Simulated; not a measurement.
The polonium ion Po71+, 13 electrons, occupied as [Ne] 3s2 3p1.

All-electron calculation, non-relativistic Kohn-Sham, TPSS, spin-polarised, spherical densities, point nucleus; open shells are filled with parallel spins first (spin-orbit coupling, left out, can overturn this in heavy ions); meta-GGA in the generalised Kohn-Sham scheme; relativity is left out, which matters for an element this heavy. Program: a radial shooting solver on a logarithmic mesh with Libxc functionals.

Energy parts (eV):
part                      energy
total                 -390137.82
kinetic                390122.63
electron-nucleus      -805427.65
Hartree                 29413.43
exchange-correlation    -4246.23

Orbitals (lengths in bohr, moments of r in powers of bohr; r(max) is where P^2 peaks):
\begin{tabular}{lrrrrr}
orbital & occ. & eigenvalue (eV) & r(max) & <r> & <1/r> \\ \hline
1s up & 1 & -89442.33 & 0.01195 & 0.01800 & 83.49 \\
1s down & 1 & -89437.93 & 0.01195 & 0.01800 & 83.49 \\
2s up & 1 & -20077.43 & 0.06438 & 0.07459 & 20.00 \\
2s down & 1 & -20074.33 & 0.06438 & 0.07457 & 20.00 \\
2p up & 3 & -19649.30 & 0.04985 & 0.06293 & 19.97 \\
2p down & 3 & -19644.62 & 0.04986 & 0.06293 & 19.97 \\
3s up & 1 & -8449.712 & 0.1666 & 0.1738 & 8.533 \\
3s down & 1 & -8430.545 & 0.1666 & 0.1739 & 8.524 \\
3p up & 1 & -8289.659 & 0.1553 & 0.1635 & 8.486 \\
3p down & 0 & -8270.421 & 0.1554 & 0.1636 & 8.483 \\
3d up & 0 & -8054.922 & 0.1194 & 0.1400 & 8.375 \\
3d down & 0 & -8040.165 & 0.1191 & 0.1399 & 8.382 \\
4s up & 0 & -4618.696 & 0.3213 & 0.3156 & 4.694 \\
4s down & 0 & -4612.729 & 0.3215 & 0.3158 & 4.693 \\
\end{tabular}

The highest occupied level is 3p up at -8289.7 eV. The electron density at the nucleus is 4.271e+05 e/bohr^3. Virial ratio -V/T = 2.00004. The spin density at the nucleus is 6.46 e/bohr^3 (1s -5.58, 2s -1.33, 3s 13.37). Spin moment in Bohr magnetons: 1. Summed over all electrons, <r^2> = 0.1419 bohr^2, which gives a Langevin (diamagnetic) susceptibility term of -0.112 x 10^-6 cm^3/mol. The density falls to 0.001 e/bohr^3 at r = 0.50 bohr.

Timing: the run behind this took 0.08 s on one thread (processor not recorded).
